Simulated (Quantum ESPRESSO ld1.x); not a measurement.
At4+, configuration [Hg] 6p1. Method: Dirac Kohn-Sham, PBE, spin-unpolarised, spherical densities, point nucleus; open shells are shared between the two j in proportion to 2j + 1; computed with ld1.x of Quantum ESPRESSO 7.5.

Normalised radial functions P(r) = r R(r) (large component), r in bohr:

| r | 5p1/2 |
|---|---|
| 0.0009241 | 0.0143 |
| 0.001242 | 0.0190 |
| 0.00167 | 0.0256 |
| 0.002264 | 0.0352 |
| 0.003044 | 0.0486 |
| 0.004092 | 0.0676 |
| 0.005502 | 0.0945 |
| 0.007457 | 0.1328 |
| 0.01003 | 0.1824 |
| 0.01348 | 0.2431 |
| 0.01812 | 0.3071 |
| 0.02436 | 0.3546 |
| 0.03302 | 0.3475 |
| 0.04439 | 0.2382 |
| 0.05969 | 0.0011 |
| 0.08025 | -0.3081 |
| 0.1088 | -0.5042 |
| 0.1462 | -0.3312 |
| 0.1966 | 0.2183 |
| 0.2643 | 0.7015 |
| 0.3582 | 0.4995 |
| 0.4816 | -0.3782 |
| 0.6475 | -1.1714 |
| 0.8705 | -1.2408 |
| 1.18 | -0.7344 |
| 1.586 | -0.2618 |
| 2.133 | -0.0526 |
| 2.867 | -0.0052 |
| 3.886 | -0.0002 |
| 5.224 | 0.0000 |
| 7.024 | 0.0000 |

5p1/2: eigenvalue -180.79 eV, 3 radial nodes at r = 0.0598, 0.177, 0.430 bohr, <r> = 0.834 bohr, 90 % of the charge inside 1.20 bohr.

Cost: the calculation behind this took 2.1 s of wall time on one thread (processor not recorded).
